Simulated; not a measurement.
`[NH2][Ga]1[CH2][Se]1` and `[CH2]1[GaH][Se]1` differ in one atom or group.

PBE0-D4/def2-TZVP geometries, multiplicity 1. Each molecule was computed in one conformer, which needn't be the lowest.

Scalar relativity is left out up to krypton. Spin–orbit coupling is left out; it splits and shifts lone-pair levels of the heavy atoms by tenths of an eV.

| property | `[NH2][Ga]1[CH2][Se]1` |
| --- | --- |
| HOMO–LUMO gap (B3LYP/def2-TZVPP) / eV | 4.89 |
| size of the dipole moment (ωB97M-V/def2-TZVPP) / D | 3.56 |
| HOMO energy (PBE0/def2-TZVPP) / eV | -6.30 |
| size of the dipole moment (PBE/def2-TZVPP) / D | 3.33 |
| HOMO energy (B3LYP/def2-TZVPP) / eV | -6.06 |
| HOMO–LUMO gap (PBE0/def2-TZVPP) / eV | 5.43 |

Question: What does the change do to each property? (Estimate.)

Answer: Computed: 
```
                                          property  `[CH2]1[GaH][Se]1`  shift
             HOMO–LUMO gap (B3LYP/def2-TZVPP) / eV                4.60  -0.29
size of the dipole moment (ωB97M-V/def2-TZVPP) / D                2.55  -1.01
                HOMO energy (PBE0/def2-TZVPP) / eV               -6.57  -0.27
    size of the dipole moment (PBE/def2-TZVPP) / D                2.13  -1.20
               HOMO energy (B3LYP/def2-TZVPP) / eV               -6.35  -0.29
              HOMO–LUMO gap (PBE0/def2-TZVPP) / eV                5.07  -0.36
```

With PBE0 the HOMO falls by 0.27 eV and the LUMO falls by 0.63 eV, so the gap narrows by about 0.36 eV. PBE moves the HOMO by -0.33 eV and ωB97M-V by -0.24 eV. The zero-point energy changes by -49.1 kJ/mol with -6 modes. Dipoles are sizes alone; their direction can turn.

Positive LUMOs are unbound, so they and the gaps depend on the basis.

B3LYP here is the variant with VWN-RPA as its local correlation; programs differ in this.

Wall-clock times of runs on species here (6 to 8 atoms): PBE0-D4/def2-TZVPP single point (2 runs), 2.5 to 3 s each; B97M-V/def2-TZVPP single point (2 runs), 6.5 to 7.5 s each; wB97M-V/def2-TZVPP single point (2 runs), 8.5 to 10 s each; PBE0-D4/def2-TZVP relaxation (2 runs), 24 to 32 s each; PBE0-D4/def2-TZVP vibrational analysis (2 runs), 74 s to 2 min each. They ran on 2 to 4 threads of AMD EPYC 9B14 or Arm Neoverse V2. The hosts were shared, so the times are rough. The program was a development build.
